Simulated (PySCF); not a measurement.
Al(F)(Me)2(OH2) (C2H8AlFO), SMILES O.[CH3][Al]([CH3])[F] (of its parts, which are bonded in the computed structure), neutral, multiplicity 1. Atoms are numbered in the order given.

```xyz
13

Al     0.1851     0.1825     0.0494
F      1.0847    -0.6797    -1.1244
C      0.8715     0.0807     1.8772
H      1.2113    -0.9377     2.1327
H      0.1161     0.3770     2.6260
H      1.7372     0.7521     2.0167
C     -0.8356     1.7108    -0.6474
H     -1.6799     1.9945     0.0070
H     -1.2422     1.5313    -1.6590
H     -0.1958     2.6077    -0.7264
O     -1.1978    -1.3068    -0.1217
H     -2.0250    -1.0264    -0.5433
H     -0.7225    -1.8477    -0.7806
```
Charge 0, spin multiplicity 1.

The structure is a stationary point at B3LYP-D3(BJ)/def2-SVP. The structure was generated by enumeration; whether it is a known compound was not checked.

Two levels are set side by side: PBE/pcSseg-1 (PySCF) and KT2/pcSseg-1 (PySCF). GIAO shifts against CFCl3 (¹⁹F), H2O (¹⁷O), TMS (¹H), TMS (¹³C) at the same level; non-relativistic, no solvent, atoms listed together averaged. Differences are taken from unrounded values.

```
quantity                   KT2
----------------------  ------
δ(¹⁹F) of F2 (ppm)      -200.6
δ(¹³C) of C3, C7 (ppm)   -11.1
δ(¹⁷O) of O11 (ppm)       52.3
```

**Question.** What does PBE give, and how far is it from KT2? (The exact figures need the calculation; the answer reports its results.)

**Answer.** 
```csv
quantity,PBE,PBE minus KT2
δ(¹⁹F) of F2 (ppm),-196.2,4.4
"δ(¹³C) of C3, C7 (ppm)",-11.8,-0.7
δ(¹⁷O) of O11 (ppm),55.9,3.6
```

Rough cost on one machine, each run with all the roots and properties that it gave: KT2 against PBE within a factor of 2.
